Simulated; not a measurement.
Reactions of `[CH3][SnH]([OH])[Br]`.

Calculated with an electronic-structure code (gas phase, PBE0-D4/def2-TZVP geometries, no zero-point term in ΔE). CCSD(T)/CBS adds triple-zeta CCSD(T) − MP2 to the extrapolated MP2 energy (def2 sets, frozen cores). This one scheme is used for every species, atoms too. Functionals use def2-TZVPP. Open shells (•) are unrestricted, without spin–orbit coupling. Spin–orbit coupling would lower the free atoms: a little for C, O; clearly for Br; strongly for Sn. Elements past krypton have def2 core potentials. For Br, Sn outer-core shells are correlated without core-valence functions, so the limit isn't a true one: a few kJ/mol of doubt a bond, and 10 to 20 or more in all where bonds break to atoms. Scalar relativity is left out up to krypton. Each species was taken in one conformer, which may not be the lowest.

```
                                                                   reaction  ωB97M-V (kJ/mol)  CCSD(T)/CBS(def2) (kJ/mol)
                 `[CH3][SnH]([OH])[Br]` + H–F → `[CH3][SnH]([OH])[F]` + HBr                45                          52
                             `[CH3][SnH]([OH])[Br]` → `[CH3][Sn][Br]` + H₂O                49                          51
                             `[CH3][SnH]([OH])[Br]` → HBr + `[CH3][Sn][OH]`               135                         141
              `[CH3][SnH]([OH])[Br]` → `[CH2]` (triplet) + `[OH][SnH2][Br]`               477                         481
                 `[CH3][SnH]([OH])[Br]` + HCl → `[OH][SnH]([Cl])[Br]` + CH₄              -102                         -99
`[CH3][SnH]([OH])[Br]` + `[F][AlH][SH]` → `C[S][AlH][F]` + `[OH][SnH2][Br]`                60                          66
                              `[CH3][SnH]([OH])[Br]` → CH₄ + `[OH][Sn][Br]`               -48                         -43
                 `[CH3][SnH]([OH])[Br]` + H–F → `[CH3][SnH]([F])[Br]` + H₂O               -37                         -33
                        `[CH3][SnH]([OH])[Br]` → Br• + C• + 5 H• + O• + Sn•              2893                        2935
                       `[CH3][SnH]([OH])[Br]` + H₂ → `[OH][SnH2][Br]` + CH₄               -30                         -22
```

Largest T1 diagnostic: 0.016, for `[CH3][Sn][OH]`.

Wall times of runs on species here (2 to 9 atoms): PBE0-D4/def2-TZVPP single point (17 runs), 0.05 to 3.2 s each on 2 to 4 threads; CCSD(T)/def2-TZVPP single point (17 runs), 0.1 s to 3.6 min each on 2 to 4 threads, plus one NVIDIA H100 GPU for 2 of the runs; wB97M-V/def2-TZVPP single point (17 runs), 0.15 to 13 s each on 2 to 4 threads; PBE0-D4/def2-TZVP vibrational analysis (17 runs), 0.15 s to 2.2 min each on 2 to 4 threads. They ran on various AMD EPYC, Arm Neoverse and Intel Xeon processors (where recorded). Some hosts and some GPUs were shared, and the program was a development build.
